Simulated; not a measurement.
arsenic atom (As), quartet. Base run: B3LYP/3-21G.

The input:
Input:
```yaml
crystal:
  periodic: [false, false, false]
  atoms:
    - {symbol: As, position_ang: [0.00000000, 0.00000000, 0.00000000]}
basis:
  gaussian:
    orbitals: 3-21G.json
hamiltonian:
  xc: b3lyp
magnetization: {spin_polarized: true, initial_magnetization: 3}
```
The basis file holds 3-21G in the JSON format of the Basis Set Exchange.

Variants of this job, named by their change:

```csv
change,ΔE vs base (eV),<S^2>
base,0.00,3.750
charge = 1; multiplicity = 3,9.60,2.000
charge = 2; multiplicity = 4; reference = restricted open-shell,35.92,3.750
charge = 0; multiplicity = 2,0.64,1.750
charge = 0; multiplicity = 6; reference = restricted open-shell,20.03,8.750
charge = 1; multiplicity = 1,___,0.000
charge = 0; multiplicity = 2; reference = restricted open-shell,___,0.750
charge = 2; multiplicity = 4,35.92,3.750
charge = 0; multiplicity = 8,75.90,15.750
charge = 0; multiplicity = 6,20.02,8.750
charge = -1; multiplicity = 1,___,0.000
reference = restricted open-shell,0.00,3.750
```

Q: What belongs in the gaps?

A: 
- charge = 1; multiplicity = 1, ΔE vs base (eV): 11.07
- charge = 0; multiplicity = 2; reference = restricted open-shell, ΔE vs base (eV): 1.66
- charge = -1; multiplicity = 1, ΔE vs base (eV): 1.38

All states are at the same geometry, so the differences are vertical. Another spin state of an ion may lie lower. Anions depend strongly on diffuse functions, and one that lies above the neutral species isn't bound at this level. A row whose <S^2> is well above S(S+1) is a mixture of spin states.
